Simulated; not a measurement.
The numbers below are computed, except where a source is named.
Polarisability of the polonium ion Po6+, [Xe] 4f14 5d10, at imaginary frequency. Level of theory: non-relativistic Kohn-Sham, LDA (Slater exchange, VWN5 correlation), spin-polarised, spherical densities, point nucleus; relativity is left out, which matters for an element this heavy (a radial shooting solver on a logarithmic mesh with Libxc functionals). Response by self-consistent Sternheimer equations with the Hartree and adiabatic LDA kernel.

w (hartree),alpha1(iw) (bohr^3),alpha2(iw) (bohr^5)
0.00266,2.119,3.851
0.0143,2.119,3.851
0.0360,2.118,3.849
0.0697,2.117,3.846
0.118,2.114,3.836
0.186,2.106,3.815
0.280,2.091,3.772
0.413,2.059,3.687
0.605,1.995,3.529
0.892,1.872,3.257
1.35,1.645,2.831
2.12,1.270,2.234
3.59,0.7765,1.468
6.94,0.3322,0.6614
17.5,0.08770,0.1455

Static values: alpha1 = 2.119 bohr^3 (0.3140 angstrom^3; uncoupled 3.234), alpha2 = 3.851 bohr^5, alpha3 = 10.66 bohr^7. The dipole shielding factor is 0.929, as the force sum rule N/Z = 0.929 demands.

The calculation behind this needed 1.4 s on one thread (processor not recorded).
